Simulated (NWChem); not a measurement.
System: CH$_{7}$AlO; SMILES of its parts CO.[AlH3]

Input file for NWChem:

```
start job
memory heap 200 mb stack 900 mb global 1100 mb
geometry units angstroms noautosym nocenter noautoz
  Al    -0.073851    -1.288287    -0.059769
  H     -0.710652    -1.130270    -1.526784
  H      1.377506    -1.962430     0.028895
  H     -1.099416    -1.430950     1.158616
  C     -0.338858     1.717751     0.013350
  O      0.563011     0.607503     0.235076
  H      0.129873     2.640154     0.365208
  H     -1.226337     1.502569     0.608175
  H     -0.608026     1.791461    -1.044065
  H      1.406463     0.756785    -0.223613
end
basis spherical
  * library pcsseg-1
end
dft
  xc pbe0
  iterations 150
end
property
  shielding
end
task dft property
```

The geometry was optimised at B3LYP/6-31G* (spherical d).

GIAO values for the isolated, static molecule; σ is the absolute isotropic shielding, δ = σ(reference) − σ with the isolated reference molecule computed at the same levels (13C: tetramethylsilane, 1H: tetramethylsilane, 17O: water).

Atoms are numbered as in the input.

Problem. Give the results of this calculation. (PBE0/pcSseg-1, GIAO.) Quantities: σ Al1 (ppm); δ H2 (rotor mean) (ppm); δ C5 (ppm); δ O6 (ppm); δ H7 (rotor mean) (ppm); δ H10 (ppm).

Solution. 
* **σ Al1 (ppm)**: 400.8
* **δ H2 (rotor mean) (ppm)**: 4.36
* **δ C5 (ppm)**: 58.1
* **δ O6 (ppm)**: 11.6
* **δ H7 (rotor mean) (ppm)**: 3.78
* **δ H10 (ppm)**: 1.64
